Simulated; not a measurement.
Task: All-electron atom: the mendelevium ion Md3+ in [Rn] 5f10.5 7s0.5 7p1 (fractional occupations, a model configuration). Method: Dirac Kohn-Sham, PBE, spin-unpolarised, spherical densities, finite nucleus; open shells fill j = l - 1/2 first; Fermi nuclear charge, rms radius 5.89 fm (estimated from 0.836 A^(1/3) + 0.57 fm); computed with a radial shooting solver on a logarithmic mesh with Libxc functionals. Some entries of the table are withheld. Estimate them.

orbital,occ.,eigenvalue (Ry),r(max) (bohr)
1s1/2,2,-10716.65,0.006778
2s1/2,2,-2078.856,0.04183
2p1/2,2,-2014.670,0.02891
2p3/2,4,-1562.060,0.03909
3s1/2,2,-542.1818,0.1188
3p1/2,2,(1),0.1092
3p3/2,4,(2),0.1292
3d3/2,4,-357.7572,0.09855
3d5/2,6,-337.3995,0.1037
4s1/2,2,-147.5735,(3)
4p1/2,2,(4),0.2583
4p3/2,4,(5),0.2959
4d3/2,4,-81.98710,0.2824
4d5/2,6,-76.84602,0.2927
4f5/2,6,-47.44562,0.2437
4f7/2,8,-46.00867,0.2481
5s1/2,2,-36.45791,0.5345
5p1/2,2,-30.55744,0.5445
5p3/2,4,-22.93100,0.6187
5d3/2,4,-14.27688,0.6528
5d5/2,6,-13.14439,0.6758
6s1/2,2,-7.44352,1.107
6p1/2,2,-5.59420,1.188
6p3/2,4,-4.26255,1.384
5f5/2,6,-3.54569,(6)
5f7/2,4.5,-3.36682,(7)
7s1/2,0.5,-2.08981,2.540
7p1/2,1,-1.64590,(8)
7p3/2,0,-1.42313,(9)

Result: 
(1) 3p1/2 eigenvalue (Ry): -512.0244
(2) 3p3/2 eigenvalue (Ry): -405.2220
(3) 4s1/2 r(max) (bohr): 0.2633
(4) 4p1/2 eigenvalue (Ry): -133.4281
(5) 4p3/2 eigenvalue (Ry): -104.3019
(6) 5f5/2 r(max) (bohr): 0.7853
(7) 5f7/2 r(max) (bohr): 0.8009
(8) 7p1/2 r(max) (bohr): 2.899
(9) 7p3/2 r(max) (bohr): 3.326

The calculation behind this took 0.2 s (wall time) on one thread (processor not recorded).
